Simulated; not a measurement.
`S[SiH]1CN1` + `CCN` → `C[SiH]1CN1` + `NCS`  (formal exchange of groups at the Si–S bond)

Computed with an electronic-structure code on PBE0-D4/def2-TZVP structures; ΔE is electronic, products minus reactants. CBS: MP2 limit from def2 TZ/QZ plus the TZ coupled-cluster correction, frozen cores. Functionals use def2-TZVPP. One conformer a species, not always the lowest.

```csv
level,ΔE (kJ/mol)
r2SCAN-D4,77.9
BLYP,73.1
HF/def2-QZVPP,80.8
HF/CBS(def2),80.7
```

Task: What does CCSD(T)/CBS give? (Estimate.)

Result: The calculation gave: +77.1 kJ/mol. The listed levels differ from it by 0.8, -4.0, 3.7, 3.6 kJ/mol.

Task: What do rigid-rotor, harmonic-oscillator terms from PBE0-D4/def2-TZVP frequencies (298.15 K, 1 bar) make of the CCSD(T)/CBS value? (Estimate.)

Result: the program gave: ΔZPE = -5.1 kJ/mol, ΔH = +72.8 kJ/mol, ΔS = 7 J/(mol·K), ΔG = +70.5 kJ/mol.

Largest T1 diagnostic among the species: 0.012.

Leaving LDA and LC-ωPBE aside and taking each functional with its dispersion term where it has one, the values, not all of them listed here, spread over 7.0 kJ/mol, from BLYP-D4 to B97M-V. From BLYP to BHLYP (50 % exact exchange), in def2-TZVPP and without D4, ΔE moves by +5.2 kJ/mol. At CCSD(T), def2-SVP lies +8.8 kJ/mol from the extrapolated value and def2-TZVPP +0.6 kJ/mol.

CCSD(T)/CBS has its own doubt, a few kJ/mol and more with outer-core shells, so smaller differences from it don't rank the levels.

Wall times of runs on species here (8 to 11 atoms): BLYP-D4/def2-TZVPP single point (4 runs), 0.95 to 2.5 s each; LC-wPBE/def2-TZVPP single point (3 runs), 1.6 to 4.1 s each; MP2/def2-QZVPP single point (4 runs), 8.5 to 30 s each; PBE0-D4/def2-TZVP vibrational analysis (4 runs), 47 s to 3.2 min each. They ran on 2 threads of Arm Neoverse V2 or Intel Xeon Platinum 8259CL (where recorded). Some hosts were shared, and the program was a development build.
